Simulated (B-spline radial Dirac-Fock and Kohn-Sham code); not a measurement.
**Compton profile of Pu⁶⁹⁺**

System: Pu⁶⁹⁺, configuration 1s2 2s2 2p6 3s2 3p6 3d7.

Level of theory: the impulse approximation on Dirac-Fock densities; an atomic code on a B-spline grid. pz is in atomic units of momentum; subshell profiles are per electron, for a selection of subshells; open shells are spread over both j values by their weights.

```
 pz   J total  J 1s1/2   J 2s1/2   J 3p1/2   J 3d5/2
  0    0.6181  0.00718    0.0257    0.0314    0.0231
  1    0.6164  0.00718    0.0256    0.0314    0.0231
1.2    0.6157  0.00717    0.0256    0.0314    0.0231
1.4    0.6148  0.00717    0.0255    0.0314    0.0231
1.6    0.6138  0.00717    0.0255    0.0314    0.0231
1.8    0.6127  0.00717    0.0254    0.0314    0.0231
  2    0.6114  0.00717    0.0254    0.0314    0.0231
2.5    0.6076  0.00717    0.0252    0.0314    0.0231
  3    0.6029  0.00716    0.0250    0.0313    0.0231
  4    0.5911  0.00715    0.0245    0.0311    0.0231
  5    0.5759  0.00713    0.0239    0.0307    0.0231
  7    0.5362  0.00709    0.0224    0.0290    0.0229
 10    0.4595  0.00700    0.0195    0.0240    0.0220
 15    0.3227  0.00678    0.0140    0.0130    0.0178
 20    0.2169  0.00649   0.00902   0.00515    0.0117
 30    0.1044  0.00577   0.00291   0.00130   0.00351
 40   0.05522  0.00494  0.000967   0.00121  0.000904
 60   0.01957  0.00335  0.000615  0.000590  7.15e-05
100  0.004837  0.00138  0.000353  8.58e-05  1.43e-06
```

J(0) = 0.6181. The 3p3/2 subshell gives the largest part, 22 %.

Mean momentum ⟨p⟩ by subshell (a.u.): 1s1/2 116, 2s1/2 41.5, 2p1/2 53.6, 2p3/2 42.6, 3s1/2 21.4, 3p1/2 25.2, 3p3/2 22.1, 3d3/2 26.3, 3d5/2 25.4.

Values without a named source are computed, but for edge energies of neutral atoms, which are taken from tables.
